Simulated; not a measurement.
Ba, 56 electrons, occupied as [Kr] 4d10 5s2 5p5 6s2 6p1 (not the ground configuration). Calculated with a radial shooting solver on a logarithmic mesh with Libxc functionals: scalar-relativistic Kohn-Sham, r2SCAN, spin-polarised, spherical densities, finite nucleus; open shells are filled with parallel spins first (spin-orbit coupling, left out, can overturn this in heavy ions); meta-GGA in the generalised Kohn-Sham scheme; Fermi nuclear charge, rms radius 4.8378 fm.

Unscreened Slater integrals over Kohn-Sham orbitals (cm^-1). They are taken over the spin-up orbitals.

| integral | value |
|---|---|
| F0(6p,6p) | 36279 |
| F2(6p,6p) | 20052 |
| F0(6p,6s) | 39549 |
| G1(6p,6s) | 25343 |
| F0(6p,5p) | 45691 |
| F2(6p,5p) | 9965.8 |
| G0(6p,5p) | 1736.5 |
| G2(6p,5p) | 2329.9 |
| F0(6p,5s) | 46161 |
| G1(6p,5s) | 2758.0 |
| F0(6s,6s) | 44449 |
| F0(6s,5p) | 55138 |
| G1(6s,5p) | 3816.5 |
| F0(6s,5s) | 55874 |
| G0(6s,5s) | 2161.3 |
| F0(5p,5p) | 106330 |
| F2(5p,5p) | 57644 |
| F0(5p,5s) | 113120 |
| G1(5p,5s) | 76197 |
| F0(5s,5s) | 121840 |

Derived for the open shells (J is the average intra-shell exchange parameter used in DFT+U). 5p: J = F2/5 = 11530 cm^-1. 6p: J = F2/5 = 4010 cm^-1.

Run time: the run behind this took 0.22 s of wall time on one thread of Arm Neoverse V2. The host was shared with other jobs, which can slow a run.
